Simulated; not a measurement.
An input meant for BCl2(CN) (BCNCl2) (charge 0, singlet; atoms displaced at random, 0.15 Å in each coordinate).

```yaml
crystal:
  periodic: [false, false, false]
  atoms:
    - {symbol: B, position_ang: [0.554228, 0.490359, -0.116426]}
    - {symbol: Cl, position_ang: [2.048407, 0.418446, -0.243523]}
    - {symbol: Cl, position_ang: [-0.584477, 1.745419, 0.184716]}
    - {symbol: C, position_ang: [-0.616612, -0.678927, 0.291477]}
    - {symbol: N, position_ang: [-1.073197, -1.767355, 0.074219]}
basis:
  gaussian: {orbitals: def2-SVP}
hamiltonian: {xc: {name: M06-2X}, pseudopotentials: {relativity: scalar}}
```

```sh
$ dft run in.yaml --threads 4 --pin off --events-out ev --progress --plain --max-ram 3916MiB
```

(1) Predict how the program answers.

Answers

(1) The input was rejected before any iteration. The method's name isn't one that the program takes here.
```
Error: YAML parse error: error: line 11 column 19: hamiltonian.xc: no functional is named "M06-2X"; the names, which are not case-sensitive, are SVWN5, SPW92, PBE, PBE0, PBEsol, revPBE, revPBE0, RPBE, rPW86-PBE, HSE06, wPBEh, LC-wPBE, HISS, HF, BLYP, B3LYP, B3LYP5, BHLYP, CAM-B3LYP, r2SCAN, r2SCANh, r2SCAN0, r2SCAN50, B97, wB97, wB97X, wB97X-V, B97M-V, wB97M-V, B2PLYP, B2GP-PLYP, PBE0-DH, PBE-QIDH
 9 | basis:
10 |   gaussian: {orbitals: def2-SVP}
11 | hamiltonian: {xc: {name: M06-2X}, pseudopotentials: {relativity: scalar}}
```

Cost: the run behind this (5 atoms in its input) lasted 0.05 s of wall time on 4 threads of Arm Neoverse V1. The host was shared, and the program was a development build.
